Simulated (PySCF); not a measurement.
Species: C4H8N2OSi2.
Structure used (GFN2-xTB), in Å, numbered top down from 1:
```
atom  x, y, z in Å
N1     3.0772    1.9706   -0.7557
C2     2.7728    1.0978   -0.0845
C3     2.3691   -0.0142    0.7390
C4     1.2895   -0.8392    0.0287
O5     0.1281   -0.0769   -0.0852
Si6   -1.2538   -0.3741   -0.8893
Si7   -2.5125    1.4658   -0.3231
C8    -1.9671   -1.9882   -0.2346
N9    -2.3990   -2.9513    0.2135
H10    1.9699    0.3740    1.6798
H11    3.2396   -0.6407    0.9474
H12    1.0770   -1.7459    0.6084
H13    1.6416   -1.1418   -0.9648
H14   -0.9658   -0.7585   -2.2815
H15   -3.7990    1.3533   -1.0150
H16   -2.7872    1.5597    1.1143
H17   -1.8875    2.7219   -0.7408
```

ESP-fitted charges (e) from the PBE0/pcSseg-1 density (PySCF), one withheld:

```tsv
atom	bonded to	charge
N1	C2	-0.4793
C2	N1 C3	+0.4171
C3	C2 C4 H10 H11	-0.3510
C4	C3 O5 H12 H13	?
O5	C4 Si6	-0.3606
Si6	O5 Si7 C8 H14	+0.4393
Si7	Si6 H15 H16 H17	+0.1906
C8	Si6 N9	+0.1466
N9	C8	-0.3768
H10	C3	+0.1577
H11	C3	+0.1539
H12	C4	+0.0641
H13	C4	+0.0643
H14	Si6	-0.0791
H15	Si7	-0.0703
H16	Si7	-0.0423
H17	Si7	-0.0370
```

(1) What is the charge on C4?

(2) Add each hydrogen's charge to the atom that carries it.

(3) Across which bond do the charges differ most?

(4) Take the bonds between elements whose Pauling electronegativities differ by more than 0.25. In how many does the more electronegative atom carry the lower charge?

(5) How much positive and how much negative charge does this set hold in all?

Results:

(1) The charges add up to the total charge, 0. The others sum to -0.1628, which leaves +0.1628 e for C4 (sp3 carbon bound to oxygen); the computed value is +0.1629, the difference coming from rounding.

(2) C3 -0.0394, C4 +0.2913, Si6 +0.3602, Si7 +0.0410. Atoms without hydrogen keep their charges.

(3) C2–N1: +0.4171 on C2 against -0.4793 on N1, a difference of 0.8964 e. The lower charge is on the more electronegative element of the two (Pauling values: N 3.04, C 2.55).

(4) In 11 of 13; it doesn't in C4–H12 and C4–H13.

(5) +1.7965 e on 9 atoms and -1.7964 e on 8.

The ESP scheme is a least-squares fit of atom-centred charges to the potential on four shells outside the van der Waals surface, with the total charge fixed. Geometry: GFN2-xTB, one conformer, isolated molecule.

Timing: the PBE0/pcSseg-1 NMR shielding run behind this (17 atoms in its input) needed 81 s of wall time on one thread of Arm Neoverse N1, with a peak memory of 0.93 GiB. The host was shared with other jobs.
